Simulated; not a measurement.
BaF, charge +1, singlet, at a GFN2-xTB geometry (such geometries of metal compounds can be far from the true shape) (core potentials on Ba).

Input for the program:
Input:
```yaml
crystal:
  periodic: [false, false, false]
  atoms:
    - {symbol: Ba, position_ang: [-0.00000000, -0.00000000, -0.32543584]}
    - {symbol: F, position_ang: [0.00000000, 0.00000000, 2.02493413]}
basis:
  gaussian:
    orbitals: def2-SVP
hamiltonian:
  xc: pbe
total_charge: 1
```

**Question.** Predict the number of basis functions from PBE/def2-SVP.

**Answer.** 44

**Question.** What total energy does PBE/def2-SVP give?

**Answer.** -125.0195 Eh
